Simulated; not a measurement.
Consider the redistribution: `[SH][GaH][Cl]` + `C[Se][SiH2]O` → `C[Se][GaH][Cl]` + `O[SiH2]S`.

Computed with an electronic-structure code on PBE0-D4/def2-TZVP structures; ΔE is electronic, products minus reactants. CBS: MP2 limit from def2 TZ/QZ plus the TZ coupled-cluster correction, frozen cores. Functionals use def2-TZVPP. B3LYP here is the variant with VWN-RPA as its local correlation; programs differ in this. For Ga, Se outer-core shells are correlated without core-valence functions, which leaves a few kJ/mol of doubt a bond. Scalar relativity is left out up to krypton. Each species was taken in one conformer, which may not be the lowest.

| level | ΔE (kJ/mol) | difference from CCSD(T)/CBS |
| --- | --- | --- |
| PBE-D4 | -20.6 | -0.7 |
| r2SCAN-D4 | -20.5 | -0.6 |
| PBE0-D4 | -20.0 | -0.1 |
| B3LYP-D4 | -21.5 | -1.6 |
| ωB97X-V | -19.0 | 0.9 |
| ωB97M-V | -19.4 | 0.5 |
| B2PLYP | -20.7 | -0.8 |
| PBE | -20.0 | -0.1 |
| r2SCAN | -20.5 | -0.6 |
| PBE0 | -19.5 | 0.4 |
| B3LYP | -20.5 | -0.6 |
| HF/def2-TZVPP | -19.2 | 0.7 |
| MP2/def2-TZVPP | -20.8 | -0.9 |
| SCS-MP2/def2-TZVPP | -20.3 | -0.4 |
| CCSD/def2-TZVPP | -20.0 | -0.1 |
| CCSD(T)/def2-TZVPP | -20.4 | -0.5 |
| HF/def2-QZVPP | -19.0 | 0.9 |
| MP2/def2-QZVPP | -20.4 | -0.5 |
| SCS-MP2/def2-QZVPP | -19.9 | 0.0 |
| HF/CBS(def2) | -18.9 | 1.0 |
| MP2/CBS(def2) | -20.3 | -0.4 |
| CCSD/CBS(def2) | -19.5 | 0.4 |
| CCSD(T)/CBS | -19.9 | 0 |

Largest T1 diagnostic among the species: 0.012.

CCSD(T)/CBS has its own doubt, a few kJ/mol and more with outer-core shells, so smaller differences from it don't rank the levels.

Wall-clock times of runs on species here (5 to 10 atoms): PBE-D4/def2-TZVPP single point (4 runs), 1.8 to 3.9 s each on 2 to 4 threads; PBE0-D4/def2-TZVP vibrational analysis (3 runs), 86 s to 2.1 min each on 2 threads, plus one NVIDIA H100 GPU for one of the runs. They ran on various AMD EPYC and Arm Neoverse processors (where recorded). Some hosts and some GPUs were shared, and the program was a development build.
